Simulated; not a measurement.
Se3+, 31 electrons, occupied as [Ar] 3d9.5 4s2 4p1 4d0.5 (fractional occupations, a model configuration).

Method: scalar-relativistic Kohn-Sham, PBE, spin-polarised, spherical densities, finite nucleus; open shells are filled with parallel spins first; Fermi nuclear charge, rms radius 4.14 fm; computed with a radial shooting solver on a logarithmic mesh with Libxc functionals.

Energy parts (hartree):
part                       energy
total                 -2426.34933
kinetic                2476.06682
electron-nucleus      -5800.01759
Hartree                 984.00082
exchange-correlation    -86.39938

Orbitals (lengths in bohr, moments of r in powers of bohr; <r^-3> diverges for s and p1/2; r(max) is where P^2 peaks):
\begin{tabular}{lrrrrrr}
orbital & occ. & eigenvalue (hartree) & r(max) & <r^-3> & <r^2> & <1/r> \\ \hline
1s up & 1 & -461.2686 & 0.02880 & - & 0.002616 & 34.56 \\
1s down & 1 & -461.2656 & 0.02880 & - & 0.002616 & 34.56 \\
2s up & 1 & -60.79158 & 0.1645 & - & 0.04527 & 7.632 \\
2s down & 1 & -60.77121 & 0.1644 & - & 0.04526 & 7.633 \\
2p up & 3 & -53.67771 & 0.1317 & 1227 & 0.03586 & 7.474 \\
2p down & 3 & -53.66090 & 0.1317 & 1227 & 0.03584 & 7.475 \\
3s up & 1 & -9.50670 & 0.5012 & - & 0.3755 & 2.501 \\
3s down & 1 & -9.47391 & 0.5014 & - & 0.3757 & 2.499 \\
3p up & 3 & -7.27734 & 0.4989 & 176.5 & 0.4013 & 2.351 \\
3p down & 3 & -7.24417 & 0.4991 & 176.2 & 0.4015 & 2.350 \\
3d up & 5 & -3.59751 & 0.4493 & 20.61 & 0.4690 & 2.065 \\
3d down & 4.5 & -3.56162 & 0.4497 & 20.60 & 0.4679 & 2.065 \\
4s up & 1 & -1.94887 & 1.425 & - & 2.903 & 0.8275 \\
4s down & 1 & -1.88159 & 1.415 & - & 2.892 & 0.8325 \\
4p up & 1 & -1.45637 & 1.600 & 19.11 & 3.773 & 0.7185 \\
4p down & 0 & -1.38667 & 1.591 & 19.29 & 3.798 & 0.7194 \\
4d up & 0.5 & -0.79441 & 2.158 & 1.460 & 7.316 & 0.5126 \\
4d down & 0 & -0.73144 & 2.202 & 1.396 & 7.557 & 0.5035 \\
\end{tabular}

The highest occupied level is 4d up at -21.617 eV. The configuration is held as typed, so some empty levels lie below it. Summed over all electrons, <r^2> = 21.15 bohr^2, which gives a Langevin (diamagnetic) susceptibility term of -16.7 x 10^-6 cm^3/mol. The density falls to 0.001 e/bohr^3 at r = 3.52 bohr. Spin moment in Bohr magnetons: 2. The electron density at the nucleus is 4.03e+04 e/bohr^3 (large components only).

The calculation behind this took 0.23 s of wall time on one thread (processor not recorded).
